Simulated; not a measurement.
Values are calculated unless marked as measured or tabulated.
Coulomb parameter of the 4f shell of the terbium ion Tb3+ in the model configuration [Xe] 4f7 6s1, as a second difference U = [E(n + 1) + E(n - 1) - 2 E(n)] / (1)^2 with all orbitals relaxed. "Bare": the charge of the atom changes with n. "Screened": the 6s shell takes up the change at fixed total charge, which measures U(4f,4f) + U(6s,6s) - 2 U(4f,6s). Code: a radial shooting solver on a logarithmic mesh with Libxc functionals. Model: Dirac Kohn-Sham, PBE, spin-unpolarised, spherical densities, point nucleus; open shells are shared between the two j in proportion to 2j + 1. Estimate both.

Answer. U(bare) = 20.310 eV, U(screened by 6s) = 8.712 eV.

Run times: 5 timed runs behind this took 0.21 to 0.22 s of wall time each (median 0.21 s), on one thread (processor not recorded).
